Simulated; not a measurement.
Species: At77+. Configuration: [He] 2s2 2p4.

Calculated with a radial shooting solver on a logarithmic mesh with Libxc functionals: scalar-relativistic Kohn-Sham, LDA (Slater exchange, Perdew-Zunger correlation), spin-unpolarised, spherical densities, point nucleus.

Energy parts (eV):
total: -366029.18
kinetic: 443454.21
electron-nucleus: -824032.36
Hartree: 17896.84
exchange-correlation: -3347.87

Orbitals (lengths in bohr, moments of r in powers of bohr):
orbital  occ.  eigenvalue (eV)      <r^2>
1s          2        -104353.8  0.0003239
2s          2        -25093.78   0.004685
2p          4        -22586.10   0.003975
3s          0        -10498.92    0.02556
3p          0        -9765.753    0.02534

The highest occupied level is 2p at -22586 eV. Summed over all electrons, <r^2> = 0.02592 bohr^2, which gives a Langevin (diamagnetic) susceptibility term of -0.0205 x 10^-6 cm^3/mol. The density falls to 0.001 e/bohr^3 at r = 0.27 bohr. For comparison, the ionisation energy in NIST's Atomic Spectra Database is 22030 eV (theoretical). In exact Kohn-Sham theory the highest level is minus the ionisation energy, but local and semilocal functionals leave it too shallow, through self-interaction and a potential that decays too fast; potentials with the right tail come closer.

Beside tabulated values, note that spin-unpolarised runs miss the spin-polarisation part of the exchange energy of open shells, and scalar-relativistic runs lack spin-orbit coupling.

Cost: the run behind this needed 0.05 s of wall time on one thread (processor not recorded).
